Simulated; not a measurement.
Relaxation of Cl4HSi2 (intended: SMILES Cl[Si](Cl)[SiH](Cl)Cl; torsions set: Cl1-Si2-Si4-Cl5 = 60 deg). Method: B3LYP (VWN5)/def2-TZVP, unrestricted as run.

Input:
```yaml
crystal:
  periodic: [false, false, false]
  atoms:
    - { symbol: Cl, position_ang: [2.1427, -1.7428, -0.5] }
    - { symbol: Si, position_ang: [1.3082, -0.1496, 0.4569] }
    - { symbol: Cl, position_ang: [2.4193, 1.4702, -0.08] }
    - { symbol: Si, position_ang: [-0.9315, 0.0859, -0.0693] }
    - { symbol: Cl, position_ang: [-1.8357, -1.6261, 0.5181] }
    - { symbol: Cl, position_ang: [-1.6239, 1.6048, 1.0775] }
    - { symbol: H, position_ang: [-1.479, 0.3575, -1.4031] }
basis:
  gaussian: { orbitals: def2-TZVP }
hamiltonian:
  xc: b3lyp5
magnetization:
  spin_polarized: true
  initial_magnetization: 1
relax:
  f_tol: 0.004
  max_steps: 150
  escape_saddle: false
```

Output:

```
[...]
integrals: 0.23 GiB planned
1618 factors; their error is unknown
mean field: 2.79 GiB planned
mean field evaluation 1: about -65859.7349 eV, gradient 1.4e1 eV
mean field evaluation 2: about -65860.0935 eV, gradient 1.3e1 eV
mean field evaluation 4: about -65860.7728 eV, gradient 1.1e0 eV
mean field evaluation 8: about -65860.7771 eV, gradient 3.3e-2 eV
mean field evaluation 16: about -65860.9462 eV, gradient 7.5e-5 eV
mean field -65860.94616424 eV, -2420.3451293833 hartree, gradient 1.3e-5 eV, S^2 0.753575; 0 other end points of the search recorded, 0 dependent functions left out
the calculation of the forces begins
reference -65860.94648153 eV, -2420.3451410432 hartree; 49, 48 occupied and 179, 180 virtual orbitals, 1618 factors
relax step   1: F+E_penalty+E_count = -65860.94616424 eV  Δ(F+E_penalty+E_count) = +0.000e0 eV  max|allowed force component| = 7.925e-1 eV/Å  Δτ_max = 0.0000 Å  (30 SCF iters, accepted)
these checks for a lower state are left out or cut short: starts, cluster_reference, orbital_swaps, neighbouring_geometries, increment
integrals: 0.23 GiB planned
1618 factors; their error is unknown
mean field: 2.78 GiB planned
mean field -65861.02823451 eV, -2420.3481454098 hartree, gradient 9.8e-6 eV, S^2 0.753235; 0 other end points of the search recorded, 0 dependent functions left out
the calculation of the forces begins
reference -65861.02855639 eV, -2420.3481572388 hartree; 49, 48 occupied and 179, 180 virtual orbitals, 1618 factors
relax step   2: F+E_penalty+E_count = -65861.02823451 eV  Δ(F+E_penalty+E_count) = -8.207e-2 eV  max|allowed force component| = 3.543e-1 eV/Å  Δτ_max = 0.1747 Å  (33 SCF iters, accepted)
these checks for a lower state are left out or cut short: starts, cluster_reference, orbital_swaps, neighbouring_geometries, increment
integrals: 0.23 GiB planned
1618 factors; their error is unknown
mean field: 2.77 GiB planned
mean field -65861.06635634 eV, -2420.3495463612 hartree, gradient 8.7e-5 eV, S^2 0.753395; 0 other end points of the search recorded, 0 dependent functions left out
the calculation of the forces begins
reference -65861.06667762 eV, -2420.3495581681 hartree; 49, 48 occupied and 179, 180 virtual orbitals, 1618 factors
relax step   3: F+E_penalty+E_count = -65861.06635634 eV  Δ(F+E_penalty+E_count) = -3.812e-2 eV  max|allowed force component| = 1.074e-1 eV/Å  Δτ_max = 0.0569 Å  (29 SCF iters, accepted)
these checks for a lower state are left out or cut short: starts, cluster_reference, orbital_swaps, neighbouring_geometries, increment
integrals: 0.23 GiB planned
1618 factors; their error is unknown
mean field: 2.77 GiB planned
mean field evaluation 32: about -65860.9026 eV, gradient 2.8e-2 eV
mean field -65861.07330423 eV, -2420.3498016917 hartree, gradient 8.6e-5 eV, S^2 0.753391; 0 other end points of the search recorded, 0 dependent functions left out
the calculation of the forces begins
reference -65861.07362502 eV, -2420.3498134804 hartree; 49, 48 occupied and 179, 180 virtual orbitals, 1618 factors
relax step   4: F+E_penalty+E_count = -65861.07330423 eV  Δ(F+E_penalty+E_count) = -6.948e-3 eV  max|allowed force component| = 9.997e-2 eV/Å  Δτ_max = 0.0609 Å  (30 SCF iters, accepted)
these checks for a lower state are left out or cut short: starts, cluster_reference, orbital_swaps, neighbouring_geometries, increment
integrals: 0.23 GiB planned
1618 factors; their error is unknown
mean field: 2.78 GiB planned
mean field -65861.07686519 eV, -2420.3499325543 hartree, gradient 2.4e-5 eV, S^2 0.753354; 0 other end points of the search recorded, 0 dependent functions left out
the calculation of the forces begins
reference -65861.07718640 eV, -2420.3499443586 hartree; 49, 48 occupied and 179, 180 virtual orbitals, 1618 factors
relax step   5: F+E_penalty+E_count = -65861.07686519 eV  Δ(F+E_penalty+E_count) = -3.561e-3 eV  max|allowed force component| = 6.138e-2 eV/Å  Δτ_max = 0.0563 Å  (33 SCF iters, accepted)
these checks for a lower state are left out or cut short: starts, cluster_reference, orbital_swaps, neighbouring_geometries, increment
integrals: 0.23 GiB planned
1618 factors; their error is unknown
mean field: 2.77 GiB planned
mean field -65861.07718363 eV, -2420.3499442569 hartree, gradient 1.8e-5 eV, S^2 0.753365; 0 other end points of the search recorded, 0 dependent functions left out
the calculation of the forces begins
reference -65861.07750456 eV, -2420.3499560509 hartree; 49, 48 occupied and 179, 180 virtual orbitals, 1618 factors
relax step   6: F+E_penalty+E_count = -65861.07718363 eV  Δ(F+E_penalty+E_count) = -3.184e-4 eV  max|allowed force component| = 2.094e-2 eV/Å  Δτ_max = 0.0077 Å  (28 SCF iters, accepted)
these checks for a lower state are left out or cut short: starts, cluster_reference, orbital_swaps, neighbouring_geometries, increment
integrals: 0.23 GiB planned
1618 factors; their error is unknown
mean field: 2.78 GiB planned
mean field -65861.07727219 eV, -2420.3499475113 hartree, gradient 5.6e-5 eV, S^2 0.753357; 0 other end points of the search recorded, 0 dependent functions left out
the calculation of the forces begins
reference -65861.07759311 eV, -2420.3499593052 hartree; 49, 48 occupied and 179, 180 virtual orbitals, 1618 factors
relax step   7: F+E_penalty+E_count = -65861.07727219 eV  Δ(F+E_penalty+E_count) = -8.856e-5 eV  max|allowed force component| = 7.048e-3 eV/Å  Δτ_max = 0.0122 Å  (31 SCF iters, accepted)
these checks for a lower state are left out or cut short: starts, cluster_reference, orbital_swaps, neighbouring_geometries, increment
integrals: 0.23 GiB planned
1618 factors; their error is unknown
mean field: 2.77 GiB planned
mean field -65861.07729876 eV, -2420.3499484879 hartree, gradient 5.6e-5 eV, S^2 0.753362; 0 other end points of the search recorded, 0 dependent functions left out
the calculation of the forces begins
reference -65861.07761963 eV, -2420.3499602798 hartree; 49, 48 occupied and 179, 180 virtual orbitals, 1618 factors
relax step   8: F+E_penalty+E_count = -65861.07729876 eV  Δ(F+E_penalty+E_count) = -2.657e-5 eV  max|allowed force component| = 6.055e-3 eV/Å  Δτ_max = 0.0084 Å  (31 SCF iters, accepted)
these checks for a lower state are left out or cut short: starts, cluster_reference, orbital_swaps, neighbouring_geometries, increment
integrals: 0.23 GiB planned
1618 factors; their error is unknown
mean field: 2.77 GiB planned
mean field -65861.07731797 eV, -2420.3499491940 hartree, gradient 5.6e-5 eV, S^2 0.753359; 0 other end points of the search recorded, 0 dependent functions left out
the calculation of the forces begins
reference -65861.07763885 eV, -2420.3499609860 hartree; 49, 48 occupied and 179, 180 virtual orbitals, 1618 factors
relax step   9: F+E_penalty+E_count = -65861.07731797 eV  Δ(F+E_penalty+E_count) = -1.921e-5 eV  max|allowed force component| = 3.895e-3 eV/Å  Δτ_max = 0.0096 Å  (31 SCF iters, accepted)
integrals: 0.23 GiB planned
1618 factors; their error is unknown
mean field: 2.77 GiB planned
mean field evaluation 64: about -65860.9063 eV, gradient 1.0e-1 eV
mean field -65861.07731797 eV, -2420.3499491940 hartree, gradient 5.6e-5 eV, S^2 0.753359; 1 other end points of the search recorded, 0 dependent functions left out
the calculation of the forces begins
reference -65861.07763885 eV, -2420.3499609860 hartree; 49, 48 occupied and 179, 180 virtual orbitals, 1618 factors
Total energy: -65861.07763885 eV, -2420.3499609860 hartree
Atom 0 at     2.089562    -1.774133    -0.610149 Å, force     0.001034    -0.000749    -0.000419 eV/Å
Atom 1 at     1.357782    -0.177882     0.491990 Å, force     0.001289     0.000453    -0.000102 eV/Å
Atom 2 at     2.339479     1.550422    -0.097820 Å, force     0.000409     0.000007     0.000399 eV/Å
Atom 3 at    -0.954336     0.072738    -0.004128 Å, force    -0.003895     0.000528    -0.002199 eV/Å
Atom 4 at    -1.912487    -1.657826     0.562504 Å, force     0.000058     0.000088     0.000329 eV/Å
Atom 5 at    -1.664114     1.666858     1.086324 Å, force     0.000195    -0.000003    -0.000093 eV/Å
Atom 6 at    -1.255786     0.319723    -1.428621 Å, force     0.000909    -0.000324     0.002084 eV/Å
Dipole moment:    -0.030157     0.006682    -0.026048 e Å
```

Vibrations at the relaxed geometry, end of the output:

```
the calculation of the forces begins
reference -65861.07758120 eV, -2420.3499588673 hartree; 49, 48 occupied and 179, 180 virtual orbitals, 1618 factors
Total energy: -65861.07763864 eV, -2420.3499609781 hartree
Atom 0 at     2.089561    -1.774133    -0.610149 Å, force     0.001042    -0.000746    -0.000414 eV/Å
Atom 1 at     1.357782    -0.177882     0.491990 Å, force     0.001279     0.000436    -0.000111 eV/Å
Atom 2 at     2.339479     1.550422    -0.097820 Å, force     0.000403     0.000011     0.000397 eV/Å
Atom 3 at    -0.954336     0.072738    -0.004128 Å, force    -0.003891     0.000547    -0.002195 eV/Å
Atom 4 at    -1.912487    -1.657826     0.562504 Å, force     0.000055     0.000086     0.000330 eV/Å
Atom 5 at    -1.664114     1.666858     1.086324 Å, force     0.000199    -0.000006    -0.000092 eV/Å
Atom 6 at    -1.255786     0.319723    -1.428621 Å, force     0.000912    -0.000329     0.002084 eV/Å
Dipole moment:    -0.030157     0.006682    -0.026048 e Å
Vibrations: 22.38 56.43 114.80 118.27 146.02 178.87 219.92 385.19 488.04 542.18 545.29 570.50 732.24 773.97 2236.02 cm⁻¹, zero-point energy 0.442011 eV
```

Outcome: the intended bonds are there; minimum. <S²> = 0.75. Bonds are judged by distance (1.2 times the sum of covalent radii, 1.32 for bridging hydrogen, 1.5 where pieces are held stiffly; atoms across a flat four-ring of two O, N, S or halogen bridges, and doubly bridged s-block atoms, are not joined).
